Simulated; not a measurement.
All-electron atom: neutral francium in [Rn] 7s1 (the NIST ground configuration).

All-electron calculation, scalar-relativistic Kohn-Sham, PBE, spin-polarised, spherical densities, point nucleus; open shells are filled with parallel spins first (spin-orbit coupling, left out, can overturn this in heavy ions); hard spherical wall at 4 bohr. Program: a radial shooting solver on a logarithmic mesh with Libxc functionals.

Energy parts (hartree):
part                       energy
total                 -24257.4760
kinetic                27958.8764
electron-nucleus      -60994.9869
Hartree                 9207.0583
exchange-correlation    -428.4238

Orbitals (lengths in bohr, moments of r in powers of bohr; <r^-3> diverges for s and p1/2; r(90%) holds 90 % of the orbital's charge):
orbital  occ.  eigenvalue (hartree)  <r^-3>  r(90%)      <r^2>
1s up       1             -3726.734       -  0.0272  0.0003051
1s down     1             -3726.732       -  0.0272  0.0003051
2s up       1             -681.4345       -  0.0969   0.004594
2s down     1             -681.4339       -  0.0969   0.004594
2p up       3             -575.6728   37620  0.0934   0.004006
2p down     3             -575.6722   37620  0.0934   0.004006
3s up       1             -167.8009       -   0.235    0.02946
3s down     1             -167.8002       -   0.235    0.02946
3p up       3             -138.0087    8928   0.245    0.03103
3p down     3             -138.0080    8928   0.245    0.03103
3d up       5             -110.0014    1039   0.230    0.02575
3d down     5             -110.0007    1039   0.230    0.02575
4s up       1             -40.31126       -   0.501     0.1382
4s down     1             -40.31012       -   0.501     0.1382
4p up       3             -30.56555    2272   0.542     0.1598
4p down     3             -30.56428    2272   0.542     0.1598
4d up       5             -20.03048   237.6   0.580     0.1765
4d down     5             -20.02905   237.6   0.580     0.1765
4f up       7              -8.59468   51.06   0.622     0.1865
4f down     7              -8.59318   51.07   0.622     0.1865
5s up       1              -7.78364       -    1.06     0.6293
5s down     1              -7.78103       -    1.06     0.6292
5p up       3              -4.91273   483.4    1.21     0.8099
5p down     3              -4.90945   483.7    1.21     0.8093
5d up       5              -1.76725   37.79    1.54      1.239
5d down     5              -1.76181   37.86    1.54      1.238
6s up       1              -0.75155       -    2.53      3.471
6s down     1              -0.74189       -    2.52      3.448
6p up       3              -0.14973   66.19    2.91      4.773
6p down     3              -0.13543   67.34    2.89      4.714
6d up       0               0.53388   6.208    3.21      6.349
6d down     0               0.55910   6.389    3.21      6.282
7s up       1               0.78978       -    3.38      6.969
7s down     0               0.82543       -    3.38      6.979
7p up       0               1.30482   87.51    3.43      6.776
7p down     0               1.33518   85.89    3.44      6.838

The highest occupied level is 7s up at 21.491 eV. The configuration is held as typed, so some empty levels lie below it. The pressure on the wall is 214 GPa. Spin moment in Bohr magnetons: 1. The density falls to 0.001 e/bohr^3 at r = 3.75 bohr.

Cost: the run behind this took 0.34 s on one thread (processor not recorded).
